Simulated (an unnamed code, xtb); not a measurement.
Ligand exchange: BH(CH3)Cl + SiH3I → BH(CH3)(SiH3) + ICl

Species: BH(CH3)Cl, singlet; SiH3I `[SiH3]I`, singlet; BH(CH3)(SiH3), singlet; ICl (iodine monochloride), singlet. The partners trade Cl for SiH3: B–Cl and I–SiH3 bonds give way to B–SiH3 and I–Cl.

Shapes, held fixed at every level: PBE0-D4/def2-TZVP. Programs: unnamed code, xtb 6.7.1. The zero-point and thermal change to 298 K, harmonic and unscaled (PBE0-D4/def2-TZVP), is -3.4 kJ/mol.

```
             level                    kind  ΔH(298 K) (kJ/mol)  less CCSD(T)/def2-TZVPP core time (sum over the molecules)
          GFN0-xTB          semi-empirical              +341.3                    +59.5                                  –
       HF/def2-SVP            Hartree–Fock              +305.1                    +23.3                                  –
PBE0-D4/def2-TZVPP           global hybrid              +273.3                     -8.5                               15 s
wB97M-V/def2-TZVPP  range-separated hybrid              +278.2                     -3.6                               55 s
 B2PLYP/def2-TZVPP           double hybrid              +278.6                     -3.2                               25 s
      MP2/def2-SVP     perturbation theory              +317.5                    +35.7                                  –
  CCSD(T)/def2-SVP   coupled cluster or CI              +297.9                    +16.1                               10 s
CCSD(T)/def2-TZVPP   coupled cluster or CI              +281.8                      0.0                            2.7 min
```

The highest level, CCSD(T)/def2-TZVPP, gives ΔH(298 K) = +281.8 kJ/mol; the levels span +273.3 to +341.3. GFN0-xTB strays far from the other rows. The column of differences is taken from that level and isn't an error. No measured value is set beside it here. For atoms past krypton def2 sets carry core potentials with scalar relativity. Outer-core shells of I are correlated, in sets that cover them unevenly. Core time is wall time times threads, on shared x86 and Arm servers, and rough.

Timing: 45 timed runs behind this, on 1 to 2 threads of various AMD EPYC, Arm Neoverse and Intel Xeon processors (where recorded). For example: PBE0-D4/def2-TZVP vibrational analysis in the unnamed code (4 runs, 2 to 10 atoms), 7 s to 1.8 min each on 2 threads. The times give a sense of scale, and aren't a controlled comparison. Some hosts were shared with other jobs. The unnamed code was a development build.
